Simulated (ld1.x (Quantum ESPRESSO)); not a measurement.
**Pseudopotential generation for S: TM, PBE, non-relativistic.**

ld1.x (Quantum ESPRESSO) 7.5 input, shortened:

```
&input
   title='S', zed=16., rel=0, dft='PBE', iswitch=3,
   config='[Ne] 3s2 3p4 3d-2'
 /
 &inputp
   pseudotype=2, tm=.true., lloc=-1, rcloc=0.75,
   nlcc=.true., new_core_ps=.true., rcore=0.40
 /
3
2S  1  0   2.00   0.00  0.48  0.48  0.0
2P  2  1   6.00   0.00  0.85  0.85  0.0
3D  3  2  -2.00   0.45  0.90  0.90  0.0
 &test
   configts(1)='2s2 2p6 3s2 3p4'
 /
```

Occupied shells without a wave of their own: 3p, 3s. They enter only through the test configuration that unscreens the potential, and ld1.x also counts them in the model core charge.

All-electron outer shells of the reference configuration (PBE, non-relativistic, ld1.x):

| shell | level (eV) | outermost node (bohr) | outermost maximum (bohr) |
| --- | --- | --- | --- |
| 1s | -2397.57 | – | 0.06 |
| 2s | -210.43 | 0.13 | 0.39 |
| 2p | -156.49 | – | 0.33 |
| 3s | -17.14 | 0.60 | 1.42 |
| 3p | -7.02 | 0.58 | 1.61 |

Calculated quality:

| Quantity | Value |
| --- | --- |
| Ghost test | ghost state, extra bound levels that the all-electron valence spectrum of the same l lacks: s at -785.0 eV; a true bound ghost makes a file unfit for plane-wave use (spherical-Bessel basis up to 400 Ry, 20 bohr box) |
| Configuration tests | 1 of 7 tests not solved or not reliable; not counted: 2s1 2p6 3s2 3p4 (solver errors, printed error -225 eV) |

Note: ghost state, extra bound levels that the all-electron valence spectrum of the same l lacks: s at -785.0 eV. A true bound ghost makes a file unfit for plane-wave use. The potential misses its own reference levels by up to 1.5 eV, so it is not fit for use. ld1.x takes every shell without a wave as core, so the model core holds the 3p, 3s electrons as well and exchange and correlation see them twice. This cancels in the reference configuration, but the file is broken for other ones, and its errors say nothing about a proper core correction.

Generation and tests took about 1.3 s on one core of a shared server CPU.
